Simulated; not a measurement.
Problem. The mean radii <r> (bohr) of the occupied orbitals of an atom or ion are listed with their occupations. Method: non-relativistic Kohn-Sham, TPSS, spin-polarised, spherical densities, point nucleus; meta-GGA in the generalised Kohn-Sham scheme; computed with a radial shooting solver on a logarithmic mesh with Libxc functionals.

orbital  occ.      <r>
1s up       1  0.01508
1s down     1  0.01507
2s up       1  0.06106
2s down     1  0.06112
2p up       1  0.05120

Name the element and its charge. Open shells, if any, are filled with parallel spins first.

Solution. Z = 100, fermium, charge +95: Fm95+ in [He] 2s2 2p1. The 1s radius gives Z: for a bare nucleus <r> = 1.5/Z, 0.015 bohr for Z = 100, and screening makes it slightly larger (0.01508 here). The occupations add up to 5, and the charge is Z minus that.

Run time: the calculation behind this took 0.05 s of wall time on one thread (processor not recorded).
